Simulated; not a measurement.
Problem. These are the eigenvalues of the occupied orbitals of an atom or ion with whole-number occupations (hartree). Method: Dirac Kohn-Sham, BLYP, spin-unpolarised, spherical densities, finite nucleus; Fermi nuclear charge, rms radius of each element as measured or else 0.836 A^(1/3) + 0.57 fm; computed with a radial shooting solver on a logarithmic mesh with Libxc functionals.

| orbital | eigenvalue |
|---|---|
| 1s1/2 | -5643.668 |
| 2s1/2 | -1391.678 |
| 2p1/2 | -1370.035 |
| 2p3/2 | -1144.198 |

Which element is it, and in what charge state? The configuration may be excited. Open shells, if any, fill j = l - 1/2 first.

Solution. Z = 100, fermium, charge +92: Fm92+ in [He] 2s2 2p4. The list shows which subshells hold electrons but not how many an open one holds; the 1s level, -5643.7 hartree, gives Z - s = 106.2 by -(Z - s)^2/2, which with screening and relativity narrows Z to a few neighbours, and the depths of the outer levels then fix element, charge and occupations together.

Timing: the calculation behind this took 0.04 s of wall time on one thread (processor not recorded).
